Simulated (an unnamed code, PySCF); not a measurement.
This PySCF input computes a CCSD(T)/cc-pVDZ energy for triplet BH (an excited state; the ground state is a singlet):

```python
from pyscf import gto, scf, mp, cc as ccmod

mol = gto.M(
    atom='''
    B    -0.00000000   -0.00000000   -0.19866434
    H     0.00000000    0.00000000    0.99332168
    ''',
    basis='cc-pvdz',
    charge=0,
    spin=2,
    symmetry='C2v',
    verbose=4,
)

mf = scf.UHF(mol)
mf.conv_tol = 1e-10
mf.max_cycle = 100
mf.kernel()
mp2 = mp.MP2(mf, frozen=1).run()
cc = ccmod.CCSD(mf, frozen=1)
cc.max_cycle = 100
cc.kernel()
et = cc.ccsd_t()
print(f'E(CCSD(T)) = {cc.e_tot + et:.9f}')
```

Task: Write the same calculation for the unnamed code and say what it gives.

Result: 
Unnamed-code input:
```yaml
crystal:
  periodic: [false, false, false]
  atoms:
    - {symbol: B, position_ang: [-0.00000000, -0.00000000, -0.19866434]}
    - {symbol: H, position_ang: [0.00000000, 0.00000000, 0.99332168]}
basis:
  gaussian:
    orbitals: cc-pVDZ
magnetization: {spin_polarized: true, initial_magnetization: 2}
correlation: {method: ccsd_t, electrons: outside_noble_gas}
```
It gives -25.167115 Eh, and PySCF also -25.167115 Eh: the two agree to within the convergence thresholds.
